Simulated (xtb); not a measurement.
Input for xtb:
```
$ xtb mol.xyz --gfn 2 --chrg 1 --opt vtight --json

# file mol.xyz
5

C     -0.73205348     0.11076349     0.04625517
Si     0.96246435    -0.07083912     0.00266674
H     -1.47424966    -0.70494451     0.13242879
H     -1.17887005     1.08221866     0.01126544
H      2.40710150    -0.25896402     0.02600327
```

What does this run give for the HOMO-LUMO gap, total energy at the end of the optimisation?


| Quantity | Result |
|---|---|
| HOMO-LUMO gap | 2.41 eV |
| total energy at the end of the optimisation | -4.878568 Ha |
